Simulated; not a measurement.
Reactions of CH5BGaN (`[GaH2][N]1BC1`).

Gas-phase electronic energies from the program, PBE0-D4/def2-TZVP geometries. CBS: MP2 limit from def2 TZ/QZ plus the TZ coupled-cluster correction, frozen cores. This one scheme is used for every species. DFT in def2-TZVPP. def2 core potentials past Kr. For Ga, Se, Te outer-core shells are correlated without core-valence functions, which leaves a few kJ/mol of doubt a bond. Scalar relativity is left out up to krypton. One conformer a species, not always the lowest. Close contacts that the SMILES don't draw, and that count in the energies: O···Ga 2.33 Å in `C[B]([GaH2])CO`; Ga···O 2.10 Å in `[CH3][Al]([OH])[Se][GaH2]`.

```tsv
reaction	ωB97M-V (kJ/mol)
`[GaH2][N]1BC1` + `[SiH3]CS` → `[SiH3]C[S][GaH2]` + `B1CN1`	-34
`[GaH2][N]1BC1` + `CO[SiH](O)[SiH3]` → `CO[SiH](O)[GaH2]` + `[SiH3]N1BC1`	-14
`[GaH2][N]1BC1` + `CB[TeH]` → `C[B]([GaH2])[TeH]` + `B1CN1`	80
`[GaH2][N]1BC1` + `N=C(O)[SiH3]` → `N=[C](O)[GaH2]` + `[SiH3]N1BC1`	-3
`[GaH2][N]1BC1` + `CBCO` → `C[B]([GaH2])CO` + `B1CN1`	61
`[GaH2][N]1BC1` + ethanol → `O[CH2][GaH2]` + `CN1BC1`	123
`[GaH2][N]1BC1` + H₂O → `[OH][GaH2]` + `B1CN1`	-4
`[GaH2][N]1BC1` + `[CH3][Al]([OH])[SeH]` → `[CH3][Al]([OH])[Se][GaH2]` + `B1CN1`	-88
`[GaH2][N]1BC1` + `N=CO` → `O/C=[N]/[GaH2]` + `B1CN1`	30
```

Q: Give the CCSD(T)/CBS values in the same order. (Best estimate.)

A: the program gave: -33, -8, 77, -1, 64, 128, 4, -84, 32 kJ/mol.

Largest T1 diagnostic: 0.016, for `O/C=[N]/[GaH2]`.

Wall-clock times of runs on species here: PBE0-D4/def2-TZVP vibrational analysis (21 runs), 0.8 s to 4.1 min each. They ran on 2 to 4 threads of various AMD EPYC, Arm Neoverse and Intel Xeon processors (where recorded), plus one NVIDIA H100 GPU for 3 of the runs. Some shared hosts and GPUs; development build.
